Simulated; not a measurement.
## Appearance energy of a fragment ion: C5H8O2 → C2H3O+ + C3H5O + e⁻

Species: C5H8O2 `C=CCOC(C)=O`, singlet; C2H3O+ `CC#[O+]`, singlet; C3H5O `C=CC[O]`, doublet. 

Shapes, held fixed at every level: PBE0-D4/def2-TZVP. Flexible molecules stand in one conformer, not always the lowest. Programs: an electronic-structure code. Electronic energies: no zero-point or thermal term.

```json
{"level": "HF/def2-TZVPP", "kind": "Hartree–Fock", "ΔE (eV)": "+9.58", "less CCSD(T)/CBS estimate": "-1.95"}
{"level": "PBE-D4/def2-TZVPP", "kind": "GGA", "ΔE (eV)": "+11.31", "less CCSD(T)/CBS estimate": "-0.22"}
{"level": "r2SCAN-D4/def2-TZVPP", "kind": "meta-GGA", "ΔE (eV)": "+11.28", "less CCSD(T)/CBS estimate": "-0.25"}
{"level": "B3LYP-D4/def2-TZVPP", "kind": "global hybrid", "ΔE (eV)": "+11.34", "less CCSD(T)/CBS estimate": "-0.19"}
{"level": "PBE0-D4/def2-TZVPP", "kind": "global hybrid", "ΔE (eV)": "+11.39", "less CCSD(T)/CBS estimate": "-0.14"}
{"level": "CCSD(T)/def2-TZVPP", "kind": "coupled cluster or CI", "ΔE (eV)": "+11.31", "less CCSD(T)/CBS estimate": "-0.22"}
{"level": "CCSD(T)/CBS estimate", "kind": "coupled cluster or CI", "ΔE (eV)": "+11.53", "less CCSD(T)/CBS estimate": "0.00"}
```

The highest level, CCSD(T)/CBS estimate, gives ΔE = +11.53 eV; the levels span +9.58 to +11.53. The column of differences is taken from that level and isn't an error. No measured value is set beside it here. Open shells run unrestricted unless RO is named. The CBS estimate extrapolates MP2 from def2-TZVPP and def2-QZVPP and adds CCSD(T) − MP2 in the triple-zeta set, cores frozen. The onset seen in experiment also holds zero-point changes and kinetic shifts.

Cost: 17 of the runs behind this (inputs of 6 to 15 atoms) took 1 s to 3 min of wall time each (median 4.4 s), on 2 to 4 threads of AMD EPYC 7R13 (where recorded), plus one NVIDIA H100 GPU for 5 of the runs. Some hosts and some GPUs were shared with other jobs. The program was a development build.
